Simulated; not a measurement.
Born–Oppenheimer molecular dynamics of BH$_{7}$OSi$_{3}$ (12 atoms, charge 0, multiplicity 1). It starts at the highest image of a converged band. Of that band: Neighbouring images differ by up to 2.0 eV, so the band resolves the path poorly. A vibrational analysis at the climbing image gives one clearly imaginary mode, 996i cm⁻¹: a first-order saddle point.

All numbers below come from an electronic-structure code, RKS PBE-D4/STO-3G.

```yaml
ensemble: NVE (velocity Verlet)
time_step: 0.5 fs
steps_asked: 200
starting_velocities_drawn_for: 100 K
seed: 9608
```

Frames 5 fs apart, positions in Å, forces in eV/Å.

Velocities at 0.0 fs (Å/ps):

```
O 0.11 -0.81 0.34
Si 0.00 0.29 1.35
B -2.26 4.20 1.11
Si 0.95 -2.19 -1.78
Si -0.34 -0.04 -1.24
H 8.18 -7.03 6.86
H 3.47 18.35 -2.93
H 10.62 -5.25 -12.42
H -2.48 14.73 -2.92
H -5.82 4.54 5.94
H -9.19 -0.43 20.44
H 0.79 -2.94 14.46
```

```xyz
12
Properties=species:S:1:pos:R:3:forces:R:3 time_fs=0.0 energy_less_start_eV=0.000 T=100
O -0.052 1.068 2.905 0.00 0.00 0.00
Si 0.428 0.078 1.322 0.00 0.00 0.00
B -0.556 -1.486 1.018 0.00 0.00 -0.01
Si -0.792 -0.530 -0.587 0.00 -0.01 0.00
Si 0.760 -0.068 -2.151 0.00 0.00 0.00
H -0.660 1.808 2.490 0.00 0.00 0.00
H 1.066 1.303 2.080 0.00 0.00 0.00
H -1.359 -2.056 1.658 0.00 0.00 0.00
H -2.130 -0.294 -1.137 0.00 0.00 0.00
H 2.103 -0.321 -1.652 0.00 0.00 0.00
H 0.567 -0.883 -3.344 0.00 0.00 0.00
H 0.703 1.326 -2.570 0.00 0.00 0.00
12
Properties=species:S:1:pos:R:3:forces:R:3 time_fs=5.0 energy_less_start_eV=0.058 T=56
O -0.049 1.062 2.908 0.01 0.42 -0.06
Si 0.429 0.081 1.329 0.17 0.45 -0.01
B -0.565 -1.465 1.021 0.10 -0.36 -0.12
Si -0.788 -0.541 -0.596 -0.25 0.32 0.00
Si 0.758 -0.068 -2.155 -0.06 0.11 0.77
H -0.659 1.812 2.503 0.02 -0.23 0.09
H 1.065 1.361 2.059 -0.21 -0.53 -0.08
H -1.339 -2.099 1.625 -0.14 0.07 0.17
H -2.124 -0.229 -1.143 0.18 -0.17 0.10
H 2.086 -0.305 -1.623 0.14 -0.12 -0.09
H 0.519 -0.913 -3.295 0.08 -0.11 -0.49
H 0.704 1.334 -2.515 -0.04 0.15 -0.28
12
Properties=species:S:1:pos:R:3:forces:R:3 time_fs=10.0 energy_less_start_eV=0.090 T=31
O -0.045 1.060 2.911 0.08 -0.11 0.29
Si 0.430 0.086 1.336 -0.28 -0.24 -0.37
B -0.572 -1.451 1.022 -0.10 -0.74 0.11
Si -0.786 -0.549 -0.605 0.16 0.33 0.32
Si 0.756 -0.067 -2.153 0.03 -0.10 -0.23
H -0.669 1.789 2.523 -0.27 0.17 -0.13
H 1.033 1.323 2.026 0.39 0.25 0.07
H -1.342 -2.119 1.624 0.12 0.39 -0.03
H -2.092 -0.198 -1.132 -0.33 -0.09 -0.10
H 2.093 -0.312 -1.617 -0.10 -0.06 -0.21
H 0.496 -0.946 -3.329 0.31 0.61 0.44
H 0.698 1.358 -2.517 0.00 -0.40 -0.15
12
Properties=species:S:1:pos:R:3:forces:R:3 time_fs=15.0 energy_less_start_eV=0.046 T=65
O -0.041 1.059 2.917 -0.48 0.28 -0.03
Si 0.429 0.090 1.339 -0.29 -0.10 -0.10
B -0.578 -1.452 1.023 0.53 -0.13 -0.34
Si -0.783 -0.554 -0.611 -0.40 0.40 0.33
Si 0.754 -0.067 -2.152 0.20 0.14 0.53
H -0.715 1.772 2.530 0.34 -0.34 0.14
H 1.078 1.321 2.001 0.26 0.10 -0.18
H -1.343 -2.071 1.635 -0.40 -0.06 0.33
H -2.113 -0.195 -1.137 0.16 -0.19 0.06
H 2.089 -0.335 -1.655 0.14 0.00 -0.01
H 0.532 -0.876 -3.309 -0.05 -0.36 -0.63
H 0.691 1.319 -2.558 0.01 0.27 -0.10
12
Properties=species:S:1:pos:R:3:forces:R:3 time_fs=20.0 energy_less_start_eV=-0.012 T=109
O -0.041 1.058 2.924 0.17 -0.75 0.07
Si 0.426 0.094 1.343 -0.05 0.82 0.84
B -0.577 -1.458 1.020 -0.13 -0.47 0.21
Si -0.783 -0.556 -0.614 -0.30 0.21 0.45
Si 0.753 -0.066 -2.149 0.33 -0.13 -0.94
H -0.729 1.727 2.545 -0.33 0.43 -0.24
H 1.180 1.332 1.927 -0.04 -0.59 -0.75
H -1.399 -2.008 1.692 0.38 0.39 -0.33
H -2.114 -0.231 -1.134 0.01 -0.06 -0.04
H 2.107 -0.356 -1.697 -0.02 0.12 0.09
H 0.567 -0.852 -3.381 -0.05 0.06 0.38
H 0.686 1.318 -2.616 0.05 -0.03 0.26
12
Properties=species:S:1:pos:R:3:forces:R:3 time_fs=25.0 energy_less_start_eV=-0.444 T=444
O -0.043 1.050 2.930 -1.08 -0.54 -0.67
Si 0.422 0.104 1.354 -1.13 0.89 2.07
B -0.574 -1.471 1.017 0.90 0.40 -0.73
Si -0.785 -0.556 -0.614 -0.03 -0.05 0.47
Si 0.756 -0.065 -2.152 0.47 -0.07 -0.90
H -0.762 1.722 2.537 0.45 -0.43 0.24
H 1.306 1.229 1.672 1.17 -0.18 -1.49
H -1.410 -1.881 1.710 -0.33 -0.15 0.33
H -2.115 -0.283 -1.141 -0.16 0.10 -0.10
H 2.120 -0.351 -1.719 -0.13 0.13 0.14
H 0.586 -0.831 -3.393 -0.13 -0.05 0.32
H 0.690 1.320 -2.619 0.01 -0.05 0.32
12
Properties=species:S:1:pos:R:3:forces:R:3 time_fs=30.0 energy_less_start_eV=-1.869 T=1544
O -0.056 1.029 2.926 0.69 -1.56 -1.34
Si 0.409 0.123 1.383 0.23 2.06 2.19
B -0.556 -1.478 1.004 0.18 0.62 0.27
Si -0.788 -0.556 -0.610 -0.38 -0.04 -0.06
Si 0.762 -0.065 -2.162 0.12 0.10 0.41
H -0.756 1.676 2.551 -0.57 0.44 -0.22
H 1.645 1.027 1.077 -1.01 -1.53 -0.48
H -1.446 -1.763 1.758 0.53 0.02 -0.50
H -2.138 -0.316 -1.163 0.28 0.02 0.11
H 2.113 -0.319 -1.707 0.13 -0.04 0.15
H 0.573 -0.832 -3.355 -0.17 -0.41 -0.52
H 0.697 1.323 -2.555 -0.06 0.32 -0.02
12
Properties=species:S:1:pos:R:3:forces:R:3 time_fs=35.0 energy_less_start_eV=-1.407 T=1188
O -0.064 0.992 2.904 -0.09 0.61 -0.81
Si 0.399 0.156 1.427 1.77 -0.91 -2.40
B -0.530 -1.469 0.993 0.63 1.59 0.46
Si -0.794 -0.557 -0.606 0.41 -0.04 -0.12
Si 0.769 -0.065 -2.170 -0.28 -0.06 -0.19
H -0.802 1.662 2.554 0.61 -0.42 0.29
H 1.783 0.541 0.408 -2.46 -0.17 2.54
H -1.408 -1.661 1.729 -0.42 -0.63 0.10
H -2.120 -0.343 -1.167 -0.24 0.01 -0.05
H 2.122 -0.294 -1.667 -0.13 -0.13 -0.19
H 0.531 -0.893 -3.387 0.21 0.56 0.53
H 0.693 1.371 -2.490 -0.01 -0.40 -0.15
12
Properties=species:S:1:pos:R:3:forces:R:3 time_fs=40.0 energy_less_start_eV=-0.914 T=805
O -0.070 0.959 2.872 0.87 0.73 1.47
Si 0.401 0.182 1.452 -0.23 -3.89 -4.13
B -0.495 -1.428 0.996 -0.98 0.98 1.75
Si -0.797 -0.558 -0.604 0.32 0.19 -0.50
Si 0.774 -0.065 -2.179 -0.60 0.17 1.09
H -0.786 1.620 2.589 -0.46 0.69 -0.27
H 1.410 0.025 0.286 0.58 1.98 2.04
H -1.424 -1.693 1.688 0.22 -0.62 -0.40
H -2.138 -0.369 -1.175 0.04 -0.09 0.09
H 2.114 -0.301 -1.667 0.09 -0.15 -0.22
H 0.528 -0.862 -3.348 0.08 -0.12 -0.57
H 0.688 1.354 -2.465 0.06 0.13 -0.36
12
Properties=species:S:1:pos:R:3:forces:R:3 time_fs=45.0 energy_less_start_eV=-0.620 T=579
O -0.068 0.941 2.859 -0.15 2.01 1.99
Si 0.397 0.179 1.449 -3.47 -2.14 -1.06
B -0.481 -1.369 1.033 -1.97 -1.14 0.92
Si -0.797 -0.557 -0.605 0.60 0.24 -0.48
Si 0.774 -0.064 -2.179 -0.64 0.04 0.21
H -0.785 1.655 2.592 0.69 -0.34 -0.02
H 1.282 -0.106 0.476 4.28 1.42 -1.57
H -1.407 -1.863 1.580 0.32 -0.13 -0.02
H -2.151 -0.414 -1.163 0.13 -0.05 0.14
H 2.122 -0.339 -1.714 0.06 -0.02 -0.01
H 0.548 -0.834 -3.399 0.04 0.09 0.05
H 0.698 1.351 -2.516 0.12 0.03 -0.14
12
Properties=species:S:1:pos:R:3:forces:R:3 time_fs=50.0 energy_less_start_eV=-1.134 T=977
O -0.063 0.948 2.875 0.73 0.47 0.99
Si 0.375 0.157 1.431 2.96 0.55 -2.40
B -0.507 -1.333 1.088 -1.21 -2.98 -1.47
Si -0.791 -0.555 -0.611 1.12 0.00 0.14
Si 0.769 -0.062 -2.178 -0.07 0.18 -0.78
H -0.699 1.686 2.573 -0.26 0.58 -0.13
H 1.856 0.128 0.523 -2.56 0.77 2.15
H -1.329 -2.069 1.474 -0.18 0.39 0.70
H -2.145 -0.469 -1.126 -0.23 0.11 -0.10
H 2.137 -0.383 -1.767 -0.24 0.10 0.11
H 0.572 -0.794 -3.448 -0.13 0.10 0.52
H 0.733 1.351 -2.597 0.07 -0.27 0.27
12
Properties=species:S:1:pos:R:3:forces:R:3 time_fs=55.0 energy_less_start_eV=-1.487 T=1250
O -0.051 0.966 2.904 -0.06 0.46 -0.79
Si 0.373 0.139 1.395 2.59 2.66 0.93
B -0.559 -1.361 1.113 0.00 -2.61 -2.08
Si -0.777 -0.553 -0.615 0.10 -0.20 0.58
Si 0.763 -0.058 -2.182 0.16 0.10 0.09
H -0.614 1.779 2.548 0.34 -0.37 0.30
H 1.945 0.538 0.993 -2.82 -0.80 0.33
H -1.288 -2.182 1.519 -0.35 0.61 0.64
H -2.169 -0.498 -1.105 0.35 0.25 -0.03
H 2.112 -0.407 -1.790 0.13 0.01 0.31
H 0.562 -0.752 -3.413 -0.37 -0.62 -0.51
H 0.784 1.314 -2.625 -0.06 0.49 0.23
```

Of the whole run (100 fs, mean temperature of the second half 1085 K): The conserved energy stayed within 0.41 meV per atom of its start (net change -0.083 meV per atom), so the integration is sound. The system heated up, since it started high on the potential surface and ran downhill. A run of 0.1 ps of so small a system gives no equilibrium averages. The orbitals stay closed-shell, which can raise the energy where a bond breaks towards radicals; this wasn't checked here. Limits of this set-up: minimal basis.

Run time: 9.3 min on 1 thread of Arm Neoverse V1 (shared host), peak memory 0.097 GiB.
